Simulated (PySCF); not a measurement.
Cartesian coordinates in Å; atom numbers follow the order of the lines, from 1:
```xyz
22

Al   -0.445    1.269    0.524
C    -2.001    2.092   -0.339
C     0.480    2.116    2.027
O    -0.700   -0.567    0.795
Al    0.458   -1.274   -0.495
C     2.013   -2.158    0.304
C    -0.531   -2.059   -1.993
O     0.752    0.560   -0.731
H    -2.817    2.288    0.378
H    -2.413    1.454   -1.138
H    -1.752    3.066   -0.794
H     1.327    1.511    2.389
H    -0.198    2.276    2.884
H     0.877    3.110    1.762
H    -1.353   -1.014    1.335
H     1.769   -3.168    0.675
H     2.422   -1.587    1.154
H     2.830   -2.286   -0.427
H     0.135   -2.335   -2.829
H    -1.294   -1.371   -2.395
H    -1.054   -2.986   -1.700
H     1.330    1.017   -1.343
```

Theoretical values (PySCF 2.14.0 with density-fitted response routines): geometry from PBE0-D3(BJ)/def2-SVP, σ from GIAO-B3LYP/pcSseg-1 (pcSseg-2 on Al). One computed conformer, in vacuum, no relativistic terms, one averaged value for each set of equivalent atoms.

Referencing at the same level of theory: 13C (179.24 ppm), 1H (31.38 ppm) vs TMS; 27Al (571.15 ppm) vs [Al(H2O)6]3+; 17O (334.04 ppm) against H2O.

```json
{"atoms": "H15/H22", "nucleus": "1H", "count": "2", "δ (ppm)": "1.36"}
{"atoms": "H9/H10/H11/H12/H13/H14/H16/H17/H18/H19/H20/H21", "nucleus": "1H", "count": "12", "δ (ppm)": "-0.62"}
{"atoms": "O4/O8", "nucleus": "17O", "count": "2", "δ (ppm)": "?"}
{"atoms": "C2/C3/C6/C7", "nucleus": "13C", "count": "4", "δ (ppm)": "-11.6"}
{"atoms": "Al1/Al5", "nucleus": "27Al", "count": "2", "δ (ppm)": "?"}
```

Estimate the values marked ?.

## Answers


- Al1/Al5: 180.2 ppm, aluminium bonded to 2 C, 2 O
- O4/O8: 45.3 ppm, oxygen bonded to 2 Al, H

OH/NH shifts are gas-phase values; hydrogen bonding in solution moves them, usually downfield. Shifts are as computed, not scaled to solution data. Of 1313 compounds with measured shifts, 239 miss one by over three times the rms of a fit or turn the order of signals round; such compounds aren't used in these exercises. Experimental scales use liquid or dissolved standards, which lie at an offset from isolated H2O (liquid H2O: subtract about 36 ppm).

The B3LYP/pcSseg-1 Al:pcSseg-2 NMR shielding run behind this (22 atoms in its input) took 27 s of wall time on 2 threads of Intel Xeon at 2.6 GHz, with a peak memory of 2.1 GiB. The host was shared with other jobs.
